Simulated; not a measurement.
Task: The mean radii <r> (bohr) of the occupied orbitals of an atom or ion are listed with their occupations. All-electron calculation, non-relativistic Kohn-Sham, PBE, spin-polarised, spherical densities, point nucleus. Program: a radial shooting solver on a logarithmic mesh with Libxc functionals.

orbital  occ.      <r>
1s up       1  0.01558
1s down     1  0.01558
2s up       1  0.06509
2s down     1  0.06509
2p up       3  0.05485
2p down     3  0.05485
3s up       1   0.1613
3s down     1   0.1613
3p up       3   0.1527
3p down     3   0.1527
3d up       5   0.1320
3d down     5   0.1320
4s up       1   0.3397
4s down     1   0.3396
4p up       3   0.3379
4p down     3   0.3378
4d up       5   0.3315
4d down     5   0.3314
4f up       7   0.3130
4f down     7   0.3127
5s up       1   0.6594
5s down     1   0.6590
5p up       3   0.6751
5p down     3   0.6750
5d up       5   0.7094
5d down     1   0.7099

Name the element and its charge. Open shells, if any, are filled with parallel spins first.

Result: Z = 97, berkelium, charge +23: Bk23+ in [Xe] 4f14 5d6. The 1s radius gives Z: for a bare nucleus <r> = 1.5/Z, 0.01546 bohr for Z = 97, and screening makes it slightly larger (0.01558 here). The occupations add up to 74, and the charge is Z minus that.

Cost: the run behind this needed 0.23 s of wall time on one thread (processor not recorded).
